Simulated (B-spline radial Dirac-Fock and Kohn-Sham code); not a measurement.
**Binding energies of Bk⁴¹⁺ at several levels of theory**

System: berkelium as Bk⁴¹⁺, 1s2 2s2 2p6 3s2 3p6 3d10 4s2 4p6 4d10 4f10.

The density-functional columns are spherical, spin-unpolarised Dirac-Kohn-Sham results without Breit or QED terms: −ε is minus the orbital energy of the initial state and ΔSCF the difference of two total energies. The reference in the last column comes from Dirac-Fock (average of configuration) total-energy differences with a finite nucleus, the Breit interaction including its frequency dependence, and self-energy and vacuum-polarisation corrections. All numbers are from a B-spline atomic structure program, in eV; a selection of levels is shown. For the 1s level of heavy atoms much of the gap between ΔSCF and the reference is the Breit and QED part, -887.9 eV here; for other levels the error of the functional can be larger.

```
level    LDA −ε  LDA ΔSCF  Dirac-Fock
   1s  133196.5  134063.1    133171.6
   2s   26661.5   26848.3     26867.5
2p1/2   25853.8   26093.8     25975.6
2p3/2   20858.3   21043.2     21035.3
   3s    7978.5    8049.1      8117.0
3p1/2    7603.3    7678.8      7714.4
3p3/2    6428.4    6494.3      6542.1
3d3/2    5833.2    5909.7      5922.1
3d5/2    5601.4    5674.9      5693.9
   4s    3136.5    3174.4      3214.5
4p1/2    2963.2    3001.6      3029.2
4p3/2    2626.2    2661.2      2691.7
4d3/2    2351.4    2387.3      2399.8
4d5/2    2288.0    2323.0      2336.8
   4f    1924.4    1961.7      1960.6
```

Values without a named source are computed, but for edge energies of neutral atoms, which are taken from tables.
